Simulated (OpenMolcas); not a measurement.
**At2+: effect of the basis set**

```
Program             : OpenMolcas
Method              : CASSCF
Active space        : 5 electrons in 4 orbitals (6s 6p)
State averaging     : 2S+1 = 4 odd, 1 root; 2S+1 = 2 odd, 8 roots; 2S+1 = 4 even, 3 roots; 2S+1 = 2 even, 9 roots
Spin-orbit coupling : state interaction with AMFI integrals over the reference wave functions, term energies averaged over their components
```

A. ANO-RCC-VDZP [7s6p4d2f1g], DKH2, point nucleus; cost roughly 9 core-seconds
B. ANO-R2 [8s7p5d3f1g], X2C, finite nucleus; cost roughly 16 core-seconds
C. ANO-RCC-VTZP [8s7p5d3f2g], X2C, point nucleus; cost of the order of 13 core-seconds
D. ANO-RCC-VTZP [8s7p5d3f2g], DKH2, point nucleus; cost roughly 21 core-seconds
E. ANO-RCC-VQZP [9s8p6d4f3g], DKH2, point nucleus; cost of the order of 25 core-seconds
F. ANO-R3 [9s8p6d3f3g2h], X2C, finite nucleus; cost of the order of 40 core-seconds

Energies in cm-1 above 6s2 6p3 4S* 3/2.

```json
{"Level": "6s2 6p3 4S* 3/2 [53 %]", "A": "0.0", "B": "0.0", "C": "0.0", "D": "0.0", "E": "0.0", "F": "0.0"}
{"Level": "6s2 6p3 2D* 3/2 [56 %]", "A": "23121", "B": "20870", "C": "21141", "D": "21144", "E": "20962", "F": "21111"}
{"Level": "6s2 6p3 2D* 5/2", "A": "30725", "B": "28442", "C": "28713", "D": "28718", "E": "28547", "F": "28718"}
{"Level": "6s2 6p3 2P* 1/2", "A": "38688", "B": "36663", "C": "36911", "D": "36899", "E": "36738", "F": "36949"}
{"Level": "6s2 6p3 2P* 3/2 [60 %]", "A": "60668", "B": "55804", "C": "56433", "D": "56422", "E": "56048", "F": "56395"}
{"Level": "6s 6p4 4P 5/2", "A": "112566", "B": "111649", "C": "112096", "D": "111498", "E": "111415", "F": "111759"}
{"Level": "6s 6p4 4P 3/2", "A": "129226", "B": "126722", "C": "127410", "D": "126812", "E": "126518", "F": "126968"}
{"Level": "6s 6p4 4P 1/2", "A": "130412", "B": "128466", "C": "129080", "D": "128484", "E": "128221", "F": "128670"}
{"Level": "6s 6p4 2D 3/2", "A": "153471", "B": "151579", "C": "152097", "D": "151521", "E": "151330", "F": "151799"}
{"Level": "6s 6p4 2D 5/2", "A": "160126", "B": "157346", "C": "157997", "D": "157415", "E": "157155", "F": "157671"}
{"Level": "6s 6p4 2S 1/2 [51 %]", "A": "172888", "B": "170431", "C": "171009", "D": "170441", "E": "170181", "F": "170719"}
{"Level": "6s 6p4 2P 3/2", "A": "182880", "B": "180404", "C": "180917", "D": "180379", "E": "180194", "F": "180680"}
{"Level": "6s 6p4 2P 1/2 [69 %]", "A": "206253", "B": "201440", "C": "202287", "D": "201738", "E": "201361", "F": "201982"}
```

Among A to F the level of the table that moves most is 6s 6p4 2P 1/2 [69 %], by 4900 cm-1 (lowest in E, highest in A).

Terms of s pⁿ other than that of highest spin mix with s² pⁿ⁻² d, which this space lacks; all of them can be thousands of cm-1 off, and some have no real level of that name. Spin-orbit splittings of 6p shells tend to come out small when the coupling is added on scalar orbitals. Levels of configurations outside the active space are missing.

A share in square brackets marks a mixed level and gives the weight of the term that names it, the lowest over the columns. * marks odd parity.
